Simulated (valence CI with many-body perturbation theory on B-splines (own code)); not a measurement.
# Level structure of At⁷⁰⁺

Computed by valence CI with perturbative core correlation (CI+MBPT): five valence electrons over a frozen Dirac-Fock core [Ne], a basis of 11 s, 11 p, 10 d, 8 f, 5 g, 2 h functions for each j, with the one-electron correlation potential Σ1 (screened to all orders), the two-electron term Σ2, the three-electron term Σ3, Breit, model QED; selected single and double excitations, second order for the rest, scaled by the run's own slope (own B-spline code, finite nucleus).

No measured spectrum was set against this ion. As an estimate, large intervals hold to a few tenths of a per cent, small ones and those within an open d or f shell to about a per cent. Among the levels kept, up to 3200 cm⁻¹ of a level comes from second order outside the variational space, and about a tenth of that is noise between levels of different J, which matters for small intervals.

Levels 1 to 45 of 171, with energies above the lowest level, (3s^2 3p1/2^2 3p3/2) J=3/2. "Leading %" is the weight of the configuration and term that name the level; weights of strongly mixed levels are sums over their largest components and can fall short. In the jj column 3d3/2^4 stands for four electrons in 3d with j = 3/2. Lifetimes count E1, E2, E3, M1 and M2 decay at the calculated energies, and are blank where another channel may lead or the interval is too uncertain; long ones can be off by a factor of two.

```tsv
No.	Configuration	Term	J	E (eV)	Leading %	g	Second component	Lifetime	Leading jj
1	3s2 3p3	2P°	3/2	0.0	49	1.328	27 % 3s2 3p3 2D°		3s^2 3p1/2^2 3p3/2 (100 %)
2	3s2 3p2 3d	2D	3/2	274.8	42	0.775	33 % 3s2 3p2 3d 4F	54.6 ps	3s^2 3p1/2^2 3d3/2 (100 %)
3	3s2 3p2 3d	2D	5/2	445.9	35	1.187	19 % 3s2 3p2 3d 4D	1.92 ps	3s^2 3p1/2^2 3d5/2 (99 %)
4	3s2 3p3	4S°	3/2	680.4	55	1.450	44 % 3s2 3p3 2D°	339 ps	3s^2 3p1/2 3p3/2^2 (99 %)
5	3s2 3p3	2D°	5/2	694.0	99	1.181		582 ps	3s^2 3p1/2 3p3/2^2 (99 %)
6	3s2 3p3	2P°	1/2	712.5	99	0.640		581 ps	3s^2 3p1/2 3p3/2^2 (99 %)
7	3s 3p4	4P	5/2	899.9	65	1.445	29 % 3s 3p4 2D	924 fs	3s 3p1/2^2 3p3/2^2 (94 %)
8	3s 3p4	2P	3/2	932.2	30	1.133	20 % 3s 3p4 2D	449 fs	3s 3p1/2^2 3p3/2^2 (59 %)
9	3s 3p4	2S	1/2	937.2	53	1.959	21 % 3s 3p4 4P	498 fs	3s 3p1/2^2 3p3/2^2 (81 %)
10	3s2 3p2 3d	4F	5/2	951.3	47	0.955	44 % 3s2 3p2 3d 2F	70.3 ps	3s^2 3p1/2 3p3/2 3d3/2 (99 %)
11	3s2 3p2 3d	4D	1/2	955.8	78	0.249	14 % 3s2 3p2 3d 2P	56.3 ps	3s^2 3p1/2 3p3/2 3d3/2 (98 %)
12	3s2 3p2 3d	4F	3/2	956.9	29	0.903	28 % 3s2 3p2 3d 4D	976 fs	3s^2 3p1/2 3p3/2 3d3/2 (88 %)
13	3s2 3p2 3d	2G	7/2	965.7	55	1.006	25 % 3s2 3p2 3d 2F	337 ps	3s^2 3p1/2 3p3/2 3d3/2 (99 %)
14	3s2 3p2 3d	2D	5/2	1002.4	37	1.139	25 % 3s2 3p2 3d 2F	102 fs	3s^2 3p1/2 3p3/2 3d3/2 (95 %)
15	3s2 3p2 3d	2P	1/2	1016.7	34	1.656	28 % 3s2 3p2 3d 4P	72.4 fs	3s^2 3p1/2 3p3/2 3d3/2 (85 %)
16	3s2 3p2 3d	2D	3/2	1019.3	25	1.202	20 % 3s2 3p2 3d 4P	49.1 fs	3s^2 3p1/2 3p3/2 3d3/2 (72 %)
17	3s2 3p2 3d	4D	7/2	1106.1	48	1.297	37 % 3s2 3p2 3d 4F	268 ps	3s^2 3p1/2 3p3/2 3d5/2 (100 %)
18	3s2 3p2 3d	2G	9/2	1121.1	64	1.172	36 % 3s2 3p2 3d 4F	13.2 ns	3s^2 3p1/2 3p3/2 3d5/2 (100 %)
19	3s2 3p2 3d	2P	3/2	1122.3	46	1.315	23 % 3s2 3p2 3d 4P	2.19 ps	3s^2 3p1/2 3p3/2 3d5/2 (98 %)
20	3s2 3p2 3d	2F	5/2	1126.4	39	1.103	24 % 3s2 3p2 3d 2D	2.68 ps	3s^2 3p1/2 3p3/2 3d5/2 (99 %)
21	3s2 3p2 3d	2D	5/2	1147.4	40	1.283	38 % 3s2 3p2 3d 4P	772 fs	3s^2 3p1/2 3p3/2 3d5/2 (97 %)
22	3s2 3p2 3d	2F	7/2	1150.7	66	1.126	17 % 3s2 3p2 3d 4F	1.04 ps	3s^2 3p1/2 3p3/2 3d5/2 (98 %)
23	3s2 3p2 3d	2D	3/2	1161.2	60	0.932	23 % 3s2 3p2 3d 2P	1.42 ps	3s^2 3p1/2 3p3/2 3d5/2 (99 %)
24	3s2 3p2 3d	2P	1/2	1165.2	55	1.219	37 % 3s2 3p2 3d 2S	1.03 ps	3s^2 3p1/2 3p3/2 3d5/2 (98 %)
25	3s 3p3 3d	4D°	5/2	1170.4	29	1.239	17 % 3s 3p3 3d 6D°	13.3 ps	3s 3p1/2^2 3p3/2 3d3/2 (97 %)
26	3s 3p3 3d	4D°	3/2	1172.7	28	1.223	20 % 3s 3p3 3d 6D°	4.01 ps	3s 3p1/2^2 3p3/2 3d3/2 (96 %)
27	3s 3p3 3d	4P°	1/2	1175.9	47	2.294	26 % 3s 3p3 3d 6D°	12.9 ps	3s 3p1/2^2 3p3/2 3d3/2 (98 %)
28	3s 3p3 3d	2F°	7/2	1183.8	25	1.216	22 % 3s 3p3 3d 4F°	11.8 ps	3s 3p1/2^2 3p3/2 3d3/2 (97 %)
29	3s 3p3 3d	2D°	3/2	1204.3	20	1.006	11 % 3s 3p3 3d 4D°	529 fs	3s 3p1/2^2 3p3/2 3d3/2 (83 %)
30	3s 3p3 3d	2F°	5/2	1214.2	18	0.848	18 % 3s2 3p 3d2 4G°	368 fs	3s 3p1/2^2 3p3/2 3d3/2 (65 %)
31	3s 3p3 3d	4D°	1/2	1221.4	40	0.547	26 % 3s 3p3 3d 2P°	246 fs	3s 3p1/2^2 3p3/2 3d3/2 (85 %)
32	3s2 3p 3d2	4G°	5/2	1246.2	33	0.812	24 % 3s2 3p 3d2 2F°	121 fs	3s^2 3p1/2 3d3/2^2 (64 %)
33	3s2 3p 3d2	2P°	1/2	1296.5	40	0.632	33 % 3s2 3p 3d2 4D°	76.6 fs	3s^2 3p1/2 3d3/2^2 (85 %)
34	3s2 3p 3d2	2D°	3/2	1301.5	35	0.798	27 % 3s2 3p 3d2 4F°	48.3 fs	3s^2 3p1/2 3d3/2^2 (82 %)
35	3s 3p3 3d	4F°	9/2	1324.8	50	1.329	26 % 3s 3p3 3d 6D°	17.4 ps	3s 3p1/2^2 3p3/2 3d5/2 (99 %)
36	3s 3p3 3d	4D°	5/2	1345.7	29	1.359	20 % 3s 3p3 3d 4P°	915 fs	3s 3p1/2^2 3p3/2 3d5/2 (97 %)
37	3s 3p3 3d	4D°	7/2	1353.8	33	1.264	21 % 3s 3p3 3d 2F°	1.33 ps	3s 3p1/2^2 3p3/2 3d5/2 (94 %)
38	3s 3p3 3d	2D°	3/2	1358.4	35	1.114	17 % 3s 3p3 3d 4D°	843 fs	3s 3p1/2^2 3p3/2 3d5/2 (93 %)
39	3s 3p3 3d	2F°	7/2	1372.7	29	1.173	17 % 3s 3p3 3d 4D°	283 fs	3s 3p1/2^2 3p3/2 3d5/2 (85 %)
40	3s 3p3 3d	2P°	1/2	1385.5	47	0.716	31 % 3s 3p3 3d 4D°	1.40 ps	3s 3p1/2^2 3p3/2 3d5/2 (96 %)
41	3s 3p3 3d	2F°	5/2	1388.9	18	1.101	16 % 3s 3p3 3d 2D°	455 fs	3s 3p1/2^2 3p3/2 3d5/2 (72 %)
42	3s 3p3 3d	2P°	3/2	1392.1	19	1.346	12 % 3s 3p3 3d 4P°	338 fs	3s 3p1/2^2 3p3/2 3d5/2 (82 %)
43	3s2 3p3	2P°	3/2	1395.6	50	1.305	28 % 3s2 3p3 2D°	45.6 ps	3s^2 3p3/2^3 (98 %)
44	3s2 3p 3d2	4G°	7/2	1400.3	52	1.011	15 % 3s2 3p 3d2 2G°	1.24 ps	3s^2 3p1/2 3d3/2 3d5/2 (96 %)
45	3s2 3p 3d2	2D°	5/2	1405.4	23	1.042	19 % 3s2 3p 3d2 4G°	839 fs	3s^2 3p1/2 3d3/2 3d5/2 (92 %)
```

The ionisation energy to 3s2 3p2 3P_0 of the next ion comes out as 8478.7 eV (NIST: 8480 ± 60 eV (theoretical)). All 171 levels together are meant to be complete up to 2224.2 eV.

Run time: the calculation behind this took 2.6 min (wall time) on one thread of Arm Neoverse V1. The host was shared, so the time is rough.
